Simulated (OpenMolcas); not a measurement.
# Nb4+: moving the ligands

Nb4+ with 5 ligands (hydrogen cyanide (N-bound)) in square pyramidal coordination (C4v) at 1.99 Å, the axial distance 2.149 Å. Ligand basis ANO-RCC-VDZP.

```yaml
Program: OpenMolcas
Method: CASSCF
Basis: ANO-RCC-VDZP [6s5p3d1f]
Scalar_Hamiltonian: DKH2, point nucleus
Active_space: 1 electron in 5 orbitals (4d)
State_averaging: 2S+1 = 2 even, 5 roots
Spin-orbit_coupling: RASSI with atomic mean-field integrals over the reference wave functions
```

Runs around this geometry, states. Energies in cm-1 above the lowest state or level, χT in cm3 K/mol.

| R (Å) | Axial / equatorial distance | Ground state | First state of that spin | First gap with spin-orbit (degeneracies) | χT at 300 K |
| --- | --- | --- | --- | --- | --- |
| 1.99 | 1.08 | 2S+1 = 2 | 2562 | 522.6 (2, 2) | 0.180 |
| 2.1 | 1.08 | 2S+1 = 2 | 2808 | 560.6 (2, 2) | 0.168 |
| 1.99 | 1.188 | 2S+1 = 2 | 2998 | 553.0 (2, 2) | 0.172 |

An orbital doublet at a regular site is open to a Jahn-Teller distortion, which this geometry leaves out. With metal d orbitals alone the field can be off either way by tens of per cent. Ligand-to-metal charge-transfer states are missing. No π* orbital is active, which lowers the field, and the bond length is a model value, so 10Dq can be off either way by tens of per cent, and charge-transfer states below the high d-d states are missing. The least metal-like active orbital is 68 % on the metal (Löwdin) and no ligand orbital is active, so the numbers are rough (holds for R = 1.99, ratio = 1.08). The least metal-like active orbital is 74 % on the metal (Löwdin) and no ligand orbital is active, so the numbers are rough (holds for R = 2.1, ratio = 1.08). The least metal-like active orbital is 73 % on the metal (Löwdin) and no ligand orbital is active, so the numbers are rough (holds for R = 1.99, ratio = 1.188). No measured value stands beside these numbers; the geometry is a model, was not optimised and need not be the one that this ion takes.

A state without a sure symmetry label is named by its multiplicity alone.

Timing: 3 timed runs behind this (inputs of 16 atoms) took 74 s to 1.9 min of wall time each, on one thread of Arm Neoverse V1 or Arm Neoverse V2. Launch command: `OMP_NUM_THREADS=1 MOLCAS_MEM=2457 MOLCAS_PROJECT=a pymolcas a.inp > a.log`. The hosts were shared with other jobs.
